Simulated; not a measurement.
Fm XVII, 84 electrons, occupied as [Hg] 5f4.

Calculated with a radial shooting solver on a logarithmic mesh with Libxc functionals: scalar-relativistic Kohn-Sham, BLYP, spin-polarised, spherical densities, finite nucleus; open shells are filled with parallel spins first (spin-orbit coupling, left out, can overturn this in heavy ions); Fermi nuclear charge, rms radius 5.89 fm (estimated from 0.836 A^(1/3) + 0.57 fm).

Energy parts (hartree):
part                       energy
total                 -34617.6796
kinetic                42315.0202
electron-nucleus      -88106.1817
Hartree                11712.5090
exchange-correlation    -539.0272

Orbitals (lengths in bohr, moments of r in powers of bohr; <r^-3> diverges for s and p1/2; r(90%) holds 90 % of the orbital's charge):
orbital  occ.  eigenvalue (hartree)  r(90%)  <r^-3>  <1/r>
1s up       1             -5251.283  0.0224       -  143.7
1s down     1             -5251.284  0.0224       -  143.7
2s up       1             -1024.388  0.0790       -  33.95
2s down     1             -1024.387  0.0790       -  33.95
2p up       3             -825.8729  0.0789   68340  26.91
2p down     3             -825.8718  0.0789   68340  26.91
3s up       1             -274.2050   0.191       -  12.40
3s down     1             -274.1713   0.191       -  12.40
3p up       3             -220.1267   0.204   17140  10.46
3p down     3             -220.0908   0.204   17140  10.46
3d up       5             -179.0725   0.193    1751  9.594
3d down     5             -179.0441   0.193    1751  9.595
4s up       1             -81.70858   0.399       -  5.442
4s down     1             -81.68782   0.399       -  5.441
4p up       3             -64.07918   0.439    4722  4.673
4p down     3             -64.06174   0.439    4721  4.672
4d up       5             -48.43167   0.463   447.4  4.216
4d down     5             -48.41176   0.463   447.3  4.216
4f up       7             -32.63923   0.465   103.5  3.881
4f down     7             -32.60728   0.465   103.5  3.881
5s up       1             -27.57955   0.789       -  2.542
5s down     1             -27.47780   0.788       -  2.549
5p up       3             -21.81383   0.892    1268  2.179
5p down     3             -21.68795   0.890    1276  2.184
5d up       5             -16.27156    1.02   106.7  1.878
5d down     5             -16.13082    1.02   107.4  1.882
5f up       4             -10.90104    1.23   18.69  1.533
5f down     0             -10.75572    1.23   18.73  1.533
6s up       1             -12.19931    1.48       -  1.275
6s down     1             -12.07560    1.49       -  1.269

The highest occupied level is 5f up at -296.63 eV. Spin moment in Bohr magnetons: 4. Summed over all electrons, <r^2> = 18.58 bohr^2, which gives a Langevin (diamagnetic) susceptibility term of -14.7 x 10^-6 cm^3/mol. The density falls to 0.001 e/bohr^3 at r = 2.11 bohr.

Run time: the calculation behind this took 0.4 s (wall time) on one thread (processor not recorded).
